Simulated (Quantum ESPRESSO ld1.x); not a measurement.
The numbers below are computed, except where a source is named.
Problem. The aim is the nobelium ion No2+ in [Rn] 5f14. What will ld1.x (Quantum ESPRESSO 7.5) do with this input?

```
 &input
    zed=102.0,
    iswitch=1,
    rel=0,
    dft='PBESOL',
    config='[Rn] 5f14 1s1',
    prefix='ld1',
    max_out_wfc=37,
    file_charge='ld1.rho',
 /
```

Solution. Refused. The program stops in el_config with "wavefunction 1S found too many times": the bracketed core already holds 1s.

Output (excerpt):

```
     Program LD1 v.7.5 starts

 %%%%%%%%%%%%%%%%%%%%%%%%%%%%%%%%%%%%%%%%%%%%%%%%%%%%%%%%%%%%%%%%%%%%%%%%%%%%%%
     Error in routine el_config (17):
     wavefunction 1S found too many times
 %%%%%%%%%%%%%%%%%%%%%%%%%%%%%%%%%%%%%%%%%%%%%%%%%%%%%%%%%%%%%%%%%%%%%%%%%%%%%%

     stopping ...
```

Run on one thread of a shared host, so times are rough (Intel(R) Xeon(R) Processor @ 2.60GHz): 0.48 s of CPU time, 0.5 s wall.
